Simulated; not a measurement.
All-electron atom: Hg V in [Xe] 4f14 5d7.75 6s0.25 (fractional occupations, a model configuration). Calculated with a radial shooting solver on a logarithmic mesh with Libxc functionals: Dirac Kohn-Sham, exchange-only B88, spin-unpolarised, spherical densities, point nucleus; open shells are shared between the two j in proportion to 2j + 1.

Spin-orbit splittings of the eigenvalues, e(l+1/2) - e(l-1/2), with zeta = 2 splitting/(2l+1) and mean radii in bohr:

2p: occ. 6; splitting (eV) 1949; zeta (eV) 1299; <r> j=l-1/2 0.05692; <r> j=l+1/2 0.06559
3p: occ. 6; splitting (eV) 431.6; zeta (eV) 287.8; <r> j=l-1/2 0.1704; <r> j=l+1/2 0.1863
3d: occ. 10; splitting (eV) 92.47; zeta (eV) 36.99; <r> j=l-1/2 0.1621; <r> j=l+1/2 0.1669
4p: occ. 6; splitting (eV) 104.3; zeta (eV) 69.52; <r> j=l-1/2 0.4011; <r> j=l+1/2 0.4353
4d: occ. 10; splitting (eV) 19.44; zeta (eV) 7.774; <r> j=l-1/2 0.4424; <r> j=l+1/2 0.4536
4f: occ. 14; splitting (eV) 4.200; zeta (eV) 1.200; <r> j=l-1/2 0.4787; <r> j=l+1/2 0.4853
5p: occ. 6; splitting (eV) 18.79; zeta (eV) 12.52; <r> j=l-1/2 0.9623; <r> j=l+1/2 1.052
5d: occ. 7.75; splitting (eV) 2.235; zeta (eV) 0.8941; <r> j=l-1/2 1.317; <r> j=l+1/2 1.355
5f: occ. 0; splitting (eV) 0.05862; zeta (eV) 0.01675; <r> j=l-1/2 3.070; <r> j=l+1/2 3.090
6p: occ. 0; splitting (eV) 2.870; zeta (eV) 1.913; <r> j=l-1/2 2.400; <r> j=l+1/2 2.588
6d: occ. 0; splitting (eV) 0.3519; zeta (eV) 0.1408; <r> j=l-1/2 3.458; <r> j=l+1/2 3.520

The calculation behind this took 0.19 s on one thread of Arm Neoverse V2. The host was shared with other jobs, which can slow a run.
